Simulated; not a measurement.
Values are calculated unless marked as measured or tabulated.
W I, 74 electrons, occupied as [Xe] 4f14 5d4 6s2.

Code: a radial shooting solver on a logarithmic mesh with Libxc functionals. Model: scalar-relativistic Kohn-Sham, SCAN, spin-unpolarised, spherical densities, finite nucleus; meta-GGA in the generalised Kohn-Sham scheme; Fermi nuclear charge, rms radius 5.3658 fm.

Energy parts (eV):
total: -439257.40
kinetic: 483859.72
electron-nucleus: -1085941.48
Hartree: 171640.51
exchange-correlation: -8816.15

Orbitals (lengths in bohr, moments of r in powers of bohr; r(max) is where P^2 peaks):
orbital  occ.  eigenvalue (eV)   r(max)      <r>   <1/r>
1s          2        -69560.33  0.01146  0.01835   87.05
2s          2        -12032.42  0.06562  0.07753   20.38
2p          6        -10519.98  0.05389  0.06943   18.45
3s          2        -2782.800   0.1850   0.2008   7.552
3p          6        -2332.058   0.1832   0.2012   6.966
3d         10        -1812.716   0.1496   0.1825   6.573
4s          2        -579.5785   0.4209   0.4493   3.201
4p          6        -431.0417   0.4412   0.4776   2.911
4d         10        -242.1217   0.4523   0.5112   2.589
4f         14         -33.7135   0.4292   0.6072   2.084
5s          2         -79.9264   0.9579    1.066   1.253
5p          6         -43.5878    1.090    1.254   1.048
5d          4          -4.4682    1.513    2.074  0.6412
6s          2          -6.1459    2.601    3.097  0.4115

The highest occupied level is 5d at -4.468 eV. Summed over all electrons, <r^2> = 68.59 bohr^2, which gives a Langevin (diamagnetic) susceptibility term of -54.3 x 10^-6 cm^3/mol. The electron density at the nucleus is 1.515e+06 e/bohr^3 (large components only).

The calculation behind this took 0.14 s of wall time on one thread (processor not recorded).
